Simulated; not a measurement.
Total energies of InH2(OEt) (C₂H₇InO) from the program at r2SCAN-D4/def2-TZVP, gas phase (1 Eh = 27.2114 eV = 2625.5 kJ/mol). The reference geometry is relaxed at r2SCAN-D4/def2-SVP.

```xyz
11

In   -0.3930    2.1068   -0.4454
H     0.1407    3.3700   -1.4697
H    -1.5966    1.9776    0.7721
O     0.7304    0.5016   -0.8875
C     0.7424   -0.8028   -0.3825
C    -0.2907   -1.0968    0.6930
H     0.5961   -1.5127   -1.2241
H     1.7535   -1.0215    0.0221
H    -0.2197   -2.1424    1.0349
H    -0.1478   -0.4448    1.5720
H    -1.3152   -0.9350    0.3150
```

| state | geometry | energy (Eh) |
| --- | --- | --- |
| charge 0 singlet | reference | -345.80712 |
| charge 1 doublet | reference | -345.47287 |
| free In atom (doublet) | – | -190.18147 |
| free H atom (doublet) | – | -0.49993 |
| free O atom (triplet) | – | -75.05861 |
| free C atom (triplet) | – | -37.83292 |

In the def2 sets In takes a core potential; there is no spin–orbit coupling.

(1) Work out the vertical ionisation energy to the doublet.

(2) What is the binding energy per atom against free atoms?

(1) E(charge 1 doublet) − E(charge 0 singlet) = -345.47287 − (-345.80712) = 0.33425 Eh = 9.10 eV. For comparison, −ε of the highest occupied level is 6.04 eV at this level, 3.06 eV less.

(2) Atoms: 1 × (-190.18147) + 7 × (-0.49993) + 1 × (-75.05861) + 2 × (-37.83292) = -344.40543 Eh. Binding: -344.40543 − (-345.80712) = 1.40169 Eh = 38.14 eV, or 3.47 eV for each of 11 atoms (no zero-point energy, no counterpoise term).

Cost: of two timed runs behind this (r2SCAN-D4/def2-TZVP single point; inputs of 11 atoms), the shorter took 3.1 s of wall time and the longer 17 s, on 4 threads of Arm Neoverse V2. Launch command: `dft run in.yaml --threads 4 --pin off --events-out ev --progress --plain --max-ram 3916MiB`. The hosts were shared with other jobs. The program was a development build.
